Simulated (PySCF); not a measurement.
Molecular orbitals of AtS

PBE0 at R = 2.408 Å; PySCF, scalar-relativistic core potentials, basis sets At cc-pVTZ-PP with ECP60, S cc-pV(T+d)Z. State: ²Π (doublet), unpaired electrons π ↑. Only the outer orbitals are listed, counted within each symmetry, core potentials removing the inner ones.

| spin | orbital | occ. | ε (eV) | on At (%) | main shells (%) |
| --- | --- | --- | --- | --- | --- |
| α | 7σ | 1 | -22.66 | 77 | 76 At s, 20 S s |
| α | 8σ | 1 | -18.93 | 25 | 75 S s, 21 At s |
| α | 9σ | 1 | -10.38 | 45 | 50 S p, 43 At p |
| α | 4π | 1 | -9.71 | 38 | 61 S p, 37 At p |
| α | 4π | 1 | -8.99 | 56 | 55 At p, 43 S p |
| α | 5π | 1 | -7.50 | 63 | 62 At p, 37 S p |
| α | 5π | 1 | -6.78 | 45 | 55 S p, 44 At p |
| α | 10σ | 0 | -2.56 | 57 | 52 At p, 43 S p |
| α | 11σ | 0 | 2.78 | 105 | 97 At s |
| α | 6π | 0 | 5.05 | 70 | 69 At d, 29 S d |
| β | 7σ | 1 | -22.38 | 82 | 81 At s, 14 S s |
| β | 8σ | 1 | -17.96 | 22 | 78 S s, 16 At s |
| β | 9σ | 1 | -10.14 | 46 | 48 S p, 44 At p |
| β | 4π | 1 | -8.85 | 61 | 60 At p, 38 S p |
| β | 4π | 1 | -8.43 | 79 | 78 At p, 20 S p |
| β | 5π | 1 | -6.55 | 41 | 59 S p, 40 At p |
| β | 5π | 0 | -4.33 | 24 | 76 S p, 22 At p |
| β | 10σ | 0 | -2.32 | 55 | 50 At p, 45 S p |
| β | 11σ | 0 | 2.86 | 105 | 99 At s |

Question: Which are the highest filled and the lowest empty level, where do they sit, and how wide is the gap?

Answer: Highest filled β 5π at -6.55 eV (in %: 59 S p, 40 At p); lowest empty β 5π at -4.33 eV (in %: 76 S p, 22 At p); the gap at PBE0 is 2.22 eV. Both belong to one degenerate shell, split only by its one-sided filling, so this is no excitation gap.

The bond order (Mayer) is 1.43 and the ⟨S²⟩ is 0.755. The charge on At (Mulliken, basis-dependent) is 0.22. The charge on At (Löwdin, basis-dependent) is 0.15, the dipole moment (positive dipole means At(−)S(+)) is -1.62 D and the polarisability along the bond is 83.6 bohr³. The polarisability across the bond is 38.9 bohr³.

Shares are Mulliken populations and can fall outside 0 to 100 %.

Spin–orbit coupling is left out, which matters for elements this heavy, above all for dissociation energies. The state was picked by a PBE0 search and need not be the measured ground state.
